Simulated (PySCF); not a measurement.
IK (SMILES [K][I]), singlet, geometry from GFN2-xTB (such geometries of metal compounds can be far from the true shape) (core potentials on I).

Here is a job for PySCF.
```python
from pyscf import gto, scf, dft

mol = gto.Mole()
mol.atom = '''
    K    -0.00000000   -0.00000000   -2.32381628
    I     0.00000000    0.00000000    0.83306621
'''
mol.basis = 'def2-tzvpd'
mol.ecp = {'I': 'def2-tzvpd'}
mol.verbose = 3
mol.build()

mf = dft.RKS(mol)
mf.xc = 'camb3lyp'
mf = mf.density_fit(auxbasis='def2-universal-jkfit')
mf.kernel()
mf.analyze()
```

Question: What nuclear repulsion energy does DF-CAMB3LYP/def2-TZVPD in PySCF give?

Answer: 79.6226 Eh

Question: Estimate the HOMO energy that DF-CAMB3LYP/def2-TZVPD returns for this input.

Answer: -6.62 eV
